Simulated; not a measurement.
Harmonic frequencies (cm⁻¹) at PBE0-D4/def2-TZVP from the program: 124, 148, 178, 197, 245, 270, 470, 496, 602, 703, 711, 724, 909, 928, 948, 978, 1138, 1140, 1199, 1456, 1489, 1502, 1988, 2012, 2185, 2195, 2238, 3004, 3054, 3098.

Q: Which molecule is it?
A. `N[SiH2][CH2][GaH2]`
B. `C[SiH2][GaH][NH2]`
C. `C[SiH](N)[GaH2]`
D. `C[N]([SiH3])[GaH2]`

A: D.

Wall times of runs on species here: PBE0-D4/def2-TZVP vibrational analysis (4 runs), 2.5 to 3.1 min each. They ran on 4 threads of Arm Neoverse V1 or Arm Neoverse V2. Shared hosts; development build.
